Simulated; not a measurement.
Results of a calculation; reference values are marked as such.
Species: Rg I. Configuration: [Rn] 5f14 6d10 6f1 (a chosen configuration; the ground configuration is not known). Level of theory: Dirac Kohn-Sham, PBE, spin-unpolarised, spherical densities, point nucleus; open shells are shared between the two j in proportion to 2j + 1 (a radial shooting solver on a logarithmic mesh with Libxc functionals).

Radial electron density D(r) = 4 pi r^2 rho(r):

| r (bohr) | D(r) (e/bohr) |
|---|---|
| 0.0006515 | 48.47 |
| 0.0007831 | 58.34 |
| 0.0009489 | 70.35 |
| 0.001141 | 83.53 |
| 0.001371 | 98.33 |
| 0.001648 | 114.5 |
| 0.001981 | 131.8 |
| 0.002381 | 149.3 |
| 0.002885 | 166.9 |
| 0.003468 | 181.9 |
| 0.004168 | 193.3 |
| 0.005011 | 199.9 |
| 0.006023 | 200.6 |
| 0.007239 | 195.4 |
| 0.008772 | 185.2 |
| 0.01054 | 174.4 |
| 0.01267 | 167.4 |
| 0.01523 | 168.8 |
| 0.01831 | 180.8 |
| 0.02201 | 200.2 |
| 0.02646 | 218.3 |
| 0.03206 | 224.4 |
| 0.03853 | 213.4 |
| 0.04632 | 194.4 |
| 0.05568 | 185.8 |
| 0.06692 | 199.1 |
| 0.08044 | 222.1 |
| 0.09747 | 224.9 |
| 0.1172 | 195.4 |
| 0.1408 | 162.7 |
| 0.1693 | 160.5 |
| 0.2035 | 176.5 |
| 0.2446 | 166.6 |
| 0.2963 | 120.0 |
| 0.3562 | 80.98 |
| 0.4282 | 71.70 |
| 0.5147 | 72.86 |
| 0.6186 | 63.22 |
| 0.7436 | 46.11 |
| 0.901 | 31.52 |
| 1.083 | 22.69 |
| 1.302 | 16.33 |
| 1.565 | 11.06 |
| 1.881 | 6.829 |
| 2.261 | 3.771 |
| 2.718 | 1.812 |
| 3.293 | 0.7006 |
| 3.958 | 0.2279 |
| 4.758 | 0.05822 |
| 5.719 | 0.01339 |
| 6.874 | 0.007999 |
| 8.263 | 0.01478 |
| 10.01 | 0.03017 |
| 12.03 | 0.05215 |
| 14.47 | 0.07395 |
| 17.39 | 0.07969 |
| 20.9 | 0.05539 |
| 25.12 | 0.02067 |
| 30.44 | 0.004330 |
| 36.59 | 0.0005354 |

D(r) has 6 maxima, at r = 0.00560, 0.0310, 0.0900, 0.213, 0.494, 16.6 bohr, and minima at 0.0135, 0.0548, 0.156, 0.421, 6.66 bohr, inside which lie 2.23, 10.55, 30.39, 63.58, 110.01 electrons.

Timing: the run behind this needed 0.38 s on one thread (processor not recorded).
